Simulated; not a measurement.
C$_{3}$H$_{7}$Te, charge +1, singlet, geometry from GFN2-xTB (a state made from the parent by changing its charge) (core potentials on Te); the program with PBE/def2-SVP.

Here is a job for the program.
Input:
```yaml
crystal:
  periodic: [false, false, false]
  atoms:
    - {symbol: C, position_ang: [-0.48665333, -2.33017814, 0.02235712]}
    - {symbol: C, position_ang: [0.41657214, -1.17735179, -0.23540291]}
    - {symbol: C, position_ang: [1.88001947, -1.44114463, -0.23598818]}
    - {symbol: Te, position_ang: [-0.30076260, 0.82466334, 0.08262850]}
    - {symbol: H, position_ang: [-0.29627009, -2.73208744, 1.02075831]}
    - {symbol: H, position_ang: [-0.27586069, -3.14732833, -0.67128856]}
    - {symbol: H, position_ang: [-1.54200690, -2.06824028, -0.04607533]}
    - {symbol: H, position_ang: [0.10517634, -0.63956608, -1.23740475]}
    - {symbol: H, position_ang: [2.19109023, -1.79771803, 0.74923880]}
    - {symbol: H, position_ang: [2.12628261, -2.24497043, -0.93350581]}
    - {symbol: H, position_ang: [2.47161389, -0.56053572, -0.48420097]}
basis:
  gaussian:
    orbitals: def2-SVP
    symmetry_tolerance_ang: 0.01
hamiltonian:
  xc: pbe
total_charge: 1
```

What the program printed (banner, timings and long lists left out):

```
Functional definition: PBE
1200 factors; their error is unknown
mean field evaluation 1: about -10470.8711 eV, gradient 1.0e2 eV
mean field evaluation 2: about -10312.1282 eV, gradient 2.2e2 eV
mean field evaluation 4: about -10497.0566 eV, gradient 3.5e1 eV
mean field evaluation 8: about -10501.8434 eV, gradient 2.9e0 eV
mean field evaluation 16: about -10501.8319 eV, gradient 2.3e-1 eV
mean field evaluation 32: about -10501.2305 eV, gradient 1.2e1 eV
mean field -10501.83205268 eV, -385.9352095386 hartree, gradient 4.0e-6 eV, S^2 0.000000; 3 other end points of the search recorded, 0 dependent functions left out
reference -10501.83208820 eV, -385.9352108438 hartree; 24, 24 occupied and 79, 79 virtual orbitals, 1200 factors
Total energy: -10501.83208820 eV, -385.9352108438 hartree
```
